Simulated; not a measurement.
Ionisation ladder of lanthanum, from La XXIII to La XLIV. Each ion is in the ground configuration listed by NIST, and IE = E(next ion) - E(this ion). Method: Dirac Kohn-Sham, BLYP, spin-unpolarised, spherical densities, finite nucleus; open shells fill j = l - 1/2 first; Fermi nuclear charge, rms radius 4.855 fm; computed with a radial shooting solver on a logarithmic mesh with Libxc functionals.

| species | configuration | E (hartree) | IE, Delta-SCF (eV) | -e(HOMO) (eV) | HOMO | <r> HOMO (bohr) | IE, NIST (eV) | kind | error (eV) |
|---|---|---|---|---|---|---|---|---|---|
| La XXIII | [Ar] 3d10 4s2 4p5 | -8287.2864 | 734.14 | 715.98 | 4p3/2 | 0.626 | 731 | theory | +3.1 |
| La XXIV | [Ar] 3d10 4s2 4p4 | -8260.3074 | 770.69 | 752.35 | 4p3/2 | 0.620 | 770 | theory | +0.7 |
| La XXV | [Ar] 3d10 4s2 4p3 | -8231.9850 | 807.58 | 789.08 | 4p3/2 | 0.614 | 806 | theory | +1.6 |
| La XXVI | [Ar] 3d10 4s2 4p2 | -8202.3070 | 869.32 | 850.13 | 4p1/2 | 0.592 | 865 | theory | +4.3 |
| La XXVII | [Ar] 3d10 4s2 4p1 | -8170.3602 | 907.83 | 888.54 | 4p1/2 | 0.587 | 906 | theory | +1.8 |
| La XXVIII | [Ar] 3d10 4s2 | -8136.9982 | 1004.3 | 984.94 | 4s1/2 | 0.579 | 995 | theory | +9.3 |
| La XXIX | [Ar] 3d10 4s1 | -8100.0905 | 1043.3 | 1023.7 | 4s1/2 | 0.575 | 1039.1 | semi-emp. | +4.2 |
| La XXX | [Ar] 3d10 | -8061.7489 | 1800.0 | 1756.2 | 3d5/2 | 0.253 | 1800 | theory | 0.0 |
| La XXXI | [Ar] 3d9 | -7995.6003 | 1888.6 | 1844.1 | 3d5/2 | 0.250 | 1884 | theory | +4.6 |
| La XXXII | [Ar] 3d8 | -7926.1947 | 1978.8 | 1933.4 | 3d5/2 | 0.247 | 1974 | theory | +4.8 |
| La XXXIII | [Ar] 3d7 | -7853.4761 | 2070.4 | 2024.4 | 3d5/2 | 0.244 | 2069 | theory | +1.4 |
| La XXXIV | [Ar] 3d6 | -7777.3893 | 2163.6 | 2116.8 | 3d5/2 | 0.242 | 2162 | theory | +1.6 |
| La XXXV | [Ar] 3d5 | -7697.8796 | 2258.2 | 2210.6 | 3d5/2 | 0.239 | 2259 | theory | -0.8 |
| La XXXVI | [Ar] 3d4 | -7614.8934 | 2376.5 | 2327.6 | 3d3/2 | 0.234 | 2377 | theory | -0.5 |
| La XXXVII | [Ar] 3d3 | -7527.5603 | 2475.1 | 2425.5 | 3d3/2 | 0.231 | 2473 | theory | +2.1 |
| La XXXVIII | [Ar] 3d2 | -7436.6033 | 2575.1 | 2524.8 | 3d3/2 | 0.229 | 2577 | theory | -1.9 |
| La XXXIX | [Ar] 3d1 | -7341.9706 | 2676.5 | 2625.6 | 3d3/2 | 0.226 | 2674 | theory | +2.5 |
| La XL | [Ar] | -7243.6120 | 2954.8 | 2910.1 | 3p3/2 | 0.258 | 2950 | theory | +4.8 |
| La XLI | [Ne] 3s2 3p5 | -7135.0257 | 3044.5 | 2999.6 | 3p3/2 | 0.256 | 3036 | theory | +8.5 |
| La XLII | [Ne] 3s2 3p4 | -7023.1410 | 3134.9 | 3089.6 | 3p3/2 | 0.254 | 3133 | theory | +1.9 |
| La XLIII | [Ne] 3s2 3p3 | -6907.9373 | 3225.6 | 3180.2 | 3p3/2 | 0.253 | 3222 | theory | +3.6 |
| La XLIV | [Ne] 3s2 3p2 | -6789.3975 | 3426.9 | 3379.6 | 3p1/2 | 0.242 | 3416 | theory | +10.9 |

Reference values: NIST Atomic Spectra Database (exp. = measured, semi-emp. = semi-empirical, theory = theoretical value adopted there). The ionisation energy per charge of the ion left behind rises most, in proportion, at La XXX ([Ar] 3d10), from 35.977 to 60.000 eV. Spin polarisation and multiplet splitting are left out, so open shells lie too high by an amount that depends on their filling.

Beside tabulated values, note that spin-unpolarised runs miss the spin-polarisation part of the exchange energy of open shells.

Cost: 23 timed runs behind this needed 0.05 to 0.08 s of wall time each (median 0.06 s), on one thread (processor not recorded).
